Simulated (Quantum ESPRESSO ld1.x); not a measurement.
Species: Cf2+. Configuration: [Rn] 5f10. Calculated with ld1.x of Quantum ESPRESSO 7.5: scalar-relativistic Kohn-Sham, LDA (Slater exchange, Perdew-Zunger correlation), spin-unpolarised, spherical densities, point nucleus.

X-ray form factor f0, the Fourier transform of the density (f0(0) = 96):

| sin(theta)/lambda (1/angstrom) | f0 (electrons) |
|---|---|
| 0.05 | 95.021 |
| 0.1 | 92.279 |
| 0.15 | 88.265 |
| 0.2 | 83.571 |
| 0.25 | 78.708 |
| 0.3 | 74.020 |
| 0.4 | 65.757 |
| 0.5 | 59.032 |
| 0.6 | 53.490 |
| 0.8 | 44.788 |
| 1 | 38.263 |
| 1.25 | 32.018 |
| 1.5 | 26.994 |
| 2 | 19.538 |

Timing: the calculation behind this took 1.9 s of wall time on one thread (processor not recorded).
